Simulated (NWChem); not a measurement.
|  | SMILES | formula | geometry optimised at |
|---|---|---|---|
| A | C#C[Si@@H](F)[SiH3] | C2H5FSi2 | PBE0/def2-SVP |
| B | FC1=C[SiH2][SiH2]1 | C2H5FSi2 | PBE0/def2-SVP |
| C | [SiH2](C#C)[SiH2]F | C2H5FSi2 | PBE0/def2-SVP |
| D | CCB(N)F | C2H7BFN | B3LYP/6-31G* (spherical d) |

Problem. Rank by dipole moment, lowest first, as NWChem gives it at PBE0/def2-TZVP. Flexible species stand in one conformer each, which need not be the lowest.

Solution. B (0.96 D), C (1.29 D), A (1.76 D), D (2.19 D)
